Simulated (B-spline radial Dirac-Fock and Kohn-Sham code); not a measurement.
**X-ray form factors of radon in several charge states**

These are calculated numbers from a B-spline atomic structure program; the model is relativistic Hartree-Fock (Dirac-Fock) wave functions, averaged over the configuration.

Configurations: Rn⁴⁰⁺ [Kr] 4d10; Rn⁴¹⁺ [Kr] 4d9; Rn⁴²⁺ [Kr] 4d8; Rn⁴³⁺ [Kr] 4d7; Rn⁴⁵⁺ [Kr] 4d5; Rn⁴⁶⁺ [Kr] 4d4. The first column is f₀ of Rn⁴⁰⁺, the others are differences from it.

```csv
s (Å⁻¹),Rn⁴⁰⁺,Δ Rn⁴¹⁺,Δ Rn⁴²⁺,Δ Rn⁴³⁺,Δ Rn⁴⁵⁺,Δ Rn⁴⁶⁺
0,46.000,-1.000,-2.000,-3.000,-5.000,-6.000
0.05,45.944,-0.997,-1.994,-2.991,-4.985,-5.982
0.1,45.776,-0.988,-1.975,-2.963,-4.941,-5.929
0.15,45.498,-0.972,-1.945,-2.918,-4.867,-5.842
0.2,45.114,-0.951,-1.903,-2.856,-4.766,-5.722
0.25,44.628,-0.924,-1.850,-2.778,-4.638,-5.571
0.3,44.045,-0.893,-1.787,-2.685,-4.486,-5.390
0.35,43.371,-0.856,-1.716,-2.578,-4.312,-5.184
0.4,42.614,-0.816,-1.636,-2.460,-4.119,-4.954
0.45,41.783,-0.772,-1.549,-2.331,-3.908,-4.703
0.5,40.885,-0.725,-1.457,-2.194,-3.683,-4.436
0.6,38.925,-0.626,-1.260,-1.901,-3.204,-3.866
0.7,36.811,-0.524,-1.057,-1.598,-2.705,-3.270
0.8,34.615,-0.423,-0.855,-1.297,-2.208,-2.678
0.9,32.406,-0.327,-0.665,-1.012,-1.736,-2.112
1,30.245,-0.241,-0.491,-0.752,-1.302,-1.592
1.1,28.182,-0.165,-0.340,-0.524,-0.921,-1.133
1.2,26.252,-0.103,-0.214,-0.333,-0.598,-0.744
1.4,22.883,-0.016,-0.037,-0.064,-0.138,-0.184
1.6,20.206,+0.026,+0.049,+0.068,+0.097,+0.106
```
